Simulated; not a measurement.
The same group exchange along the group N, As, Sb.

Computed with an electronic-structure code on PBE0-D4/def2-TZVP structures; ΔE is electronic, products minus reactants. CBS: MP2 limit from def2 TZ/QZ plus the TZ coupled-cluster correction, frozen cores. This one scheme is used for every species. DFT in def2-TZVPP. B3LYP here is the variant with VWN-RPA as its local correlation; programs differ in this. def2 core potentials past Kr. For As, Sb outer-core shells are correlated without core-valence functions, which leaves a few kJ/mol of doubt a bond. Scalar relativity is left out up to krypton. Each species was taken in one conformer, which may not be the lowest.

```csv
reaction,CCSD(T)/CBS(def2) (kJ/mol)
`N[SiH3]` + `BOCF` → `FCOB[SiH3]` + NH₃,?
`[SiH3][AsH2]` + `BOCF` → `FCOB[SiH3]` + `[AsH3]`,56
`[SiH3][SbH2]` + `BOCF` → `FCOB[SiH3]` + `[SbH3]`,63
```

(1) Fill in the missing values. (Estimate.)

Largest T1 diagnostic: 0.014, for `[SbH3]`.

Results:

(1) The program gave: `N[SiH3]` + `BOCF` → `FCOB[SiH3]` + NH₃: +66.3 kJ/mol.

Wall times of runs on species here: PBE0-D4/def2-TZVP vibrational analysis (8 runs), 3.5 s to 2.7 min each. They ran on 2 to 4 threads of various AMD EPYC and Arm Neoverse processors (where recorded). Some shared hosts; development build.
